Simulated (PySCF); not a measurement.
# Highest orbital energy against ionisation energy along the halogens

Calculated with PySCF 2.14, no spin-orbit coupling. Each cell gives −ε(HOMO) / ΔSCF in eV; NIST values include spin-orbit coupling, (s) semi-empirical, (t) theoretical.

```
                              species              UHF              LDA              PBE             PBE0           r2SCAN  NIST (lowest levels)
  F²⁺ (aug-cc-pVTZ-DK, spin-free X2C)  63.847 / 62.232  51.573 / 63.146  51.548 / 62.823  54.797 / 62.903  52.786 / 63.147            62.708 (s)
 Cl²⁺ (aug-cc-pVTZ-DK, spin-free X2C)  39.686 / 38.963  33.024 / 39.662  33.093 / 39.580  34.951 / 39.663  33.757 / 39.831       39.8 ± 0.11 (s)
 Br²⁺ (aug-cc-pVTZ-DK, spin-free X2C)  35.210 / 34.655  29.467 / 35.312  29.432 / 35.124  31.094 / 35.238  30.045 / 35.455        34.871 ± 0.019
 I²⁺ (aug-cc-pVTZ-DK3, spin-free X2C)  30.322 / 29.868  25.555 / 30.509  25.483 / 30.298  26.907 / 30.416  25.992 / 30.567         29.57 ± 0.025
At²⁺ (aug-cc-pVTZ-DK3, spin-free X2C)  28.669 / 28.258  24.186 / 28.873  24.072 / 28.630  25.430 / 28.755  24.571 / 28.884      26.58 ± 0.05 (s)
```

Problem. How far is −ε(HOMO) from ΔSCF on average for each method, and why?

Solution. UHF 0.75 eV; LDA -6.74 eV; PBE -6.57 eV; PBE0 -4.76 eV; r2SCAN -6.15 eV. Hartree-Fock orbital energies lack relaxation and so exceed the ΔSCF value; semilocal functionals have convex E(N) from self-interaction, so their HOMO lies far too high; exact exchange moves hybrids part of the way back.
